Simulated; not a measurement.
Reactions of H$_{5}$NSiTe (`N[SiH2][TeH]`).

Gas-phase electronic energies from the program, PBE0-D4/def2-TZVP geometries. CBS: MP2 limit from def2 TZ/QZ plus the TZ coupled-cluster correction, frozen cores. This one scheme is used for every species. DFT in def2-TZVPP. def2 core potentials past Kr. For Ge, Te outer-core shells are correlated without core-valence functions, which leaves a few kJ/mol of doubt a bond. Scalar relativity is left out up to krypton. Each species was taken in one conformer, which may not be the lowest.

```tsv
reaction	CCSD(T)/CBS(def2) (kJ/mol)
`N[SiH2][TeH]` + `N[SiH2][AlH2]` → `N[SiH2][AlH][TeH]` + `N[SiH3]`	-61
`N[SiH2][TeH]` + `N[SiH](O)Cl` → `N[SiH2]O[SiH](N)Cl` + H₂Te	-60
`N[SiH2][TeH]` + `C[SiH](O)F` → `C[Si](O)(F)[TeH]` + `N[SiH3]`	?
`N[SiH2][TeH]` + `N[SiH](S)Cl` → `N[SiH2]S[SiH](N)Cl` + H₂Te	-10
`N[SiH2][TeH]` + `N[SiH2]S` → `N[SiH2]S[SiH2]N` + H₂Te	?
`N[SiH2][TeH]` + `SS[SiH]1CO1` → `N[SiH2]SS` + `[TeH][SiH]1CO1`	-5
`N[SiH2][TeH]` + CH₃OH → `OC[TeH]` + `N[SiH3]`	99
`N[SiH2][TeH]` + `S[CH2][GeH3]` → `SC[TeH]` + `N[SiH2][GeH3]`	?
`N[SiH2][TeH]` + `BCN=C` → `C=NC[TeH]` + `B[SiH2]N`	124
`N[SiH2][TeH]` + `C#CN` → `NC#C[TeH]` + `N[SiH3]`	87
```

Task: Fill in the missing values. (Best estimate.)

Result: the program gave: `N[SiH2][TeH]` + `C[SiH](O)F` → `C[Si](O)(F)[TeH]` + `N[SiH3]`: +5.8 kJ/mol; `N[SiH2][TeH]` + `N[SiH2]S` → `N[SiH2]S[SiH2]N` + H₂Te: -13.9 kJ/mol; `N[SiH2][TeH]` + `S[CH2][GeH3]` → `SC[TeH]` + `N[SiH2][GeH3]`: +76.7 kJ/mol.

Largest T1 diagnostic: 0.014, for `SS[SiH]1CO1`.

Wall-clock times of runs on species here (3 to 13 atoms): PBE0-D4/def2-TZVPP single point (26 runs), 0.25 to 4.6 s each on 2 to 4 threads, plus one NVIDIA H100 GPU for 3 of the runs; PBE0-D4/def2-TZVP vibrational analysis (19 runs), 1.5 s to 2.8 min each on 2 to 4 threads. They ran on various AMD EPYC and Arm Neoverse processors (where recorded). Some hosts and some GPUs were shared with other jobs. The program was a development build.
